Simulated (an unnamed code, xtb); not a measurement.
**C5H5NS3: 4 structures ranked**

4 gas-phase structures of C5H5NS3, from a drawn sample of its isomers (lower ones may exist). Each was relaxed with GFN2-xTB; where two conformers were screened, the lower at r2SCAN-D4/def2-SVP is listed:

A. `C=Nc1sc(S)cc1S`, a singlet
B. `C[C@@H]1SC(=S)S[C@H]1C#N`, a singlet
C. `NC1=CC(=S)C(S)=CS1`, a singlet
D. `C[C@]1(C#N)CSC(=S)S1`, a singlet

**Question.** Estimate their order in r2SCAN-D4/def2-SVP energy at these geometries, lowest first.

**Answer.** Calculated order at r2SCAN-D4/def2-SVP: C (0.0), D (42.5), B (43.1), A (70.8) kJ/mol. Less than 1 kcal/mol parts D and B, so the order within that pair means little. CCSD(T)/def2-SVP + ΔMP2/def2-TZVPP after further relaxation puts D lowest instead.

Energies above the lowest of each column, in kJ/mol; the last columns are at B3LYP/def2-SVP geometries (a dash: not run or not comparable):

```csv
structure,GFN2-xTB,HF/STO-3G,r2SCAN-D4/def2-SVP,B3LYP/def2-SVP,CCSD(T)/def2-SVP + ΔMP2/def2-TZVPP
C,0.0,202.9,0.0,0.0,20.9
D,67.9,1.4,42.5,28.2,0.0
B,68.1,0.0,43.1,26.1,2.8
A,22.2,148.0,70.8,55.3,–
```

CCSD(T)/def2-SVP + ΔMP2/def2-TZVPP puts D lowest of those it was run on, with B within 1 kcal/mol; GFN2-xTB picks C, r2SCAN-D4/def2-SVP picks C, B3LYP/def2-SVP picks C. CCSD(T)/def2-SVP + ΔMP2/def2-TZVPP orders those it was run on as D (0.0), B (2.8), C (20.9) kJ/mol. Less than 1 kcal/mol parts D and B, so the order within that pair means little. Flexible structures stand in one conformer each, not always the lowest. Frequencies (GFN2-xTB) were run for B, C, D alone. The ΔMP2 step shifts differences by up to 19.4 kJ/mol, which makes them less sure. ΔMP2 is the change of the MP2 energy from the smaller to the larger basis.

Over these structures GFN2-xTB departs from r2SCAN-D4/def2-SVP by 24.8 kJ/mol on average once a common shift is removed. The r2SCAN-D4/def2-SVP energy: about 2.9 s on a shared host (unnamed code).

Hardware for the timed runs behind this: 4 threads of Arm Neoverse V1. The machines were shared with other jobs. The unnamed code was a development build.
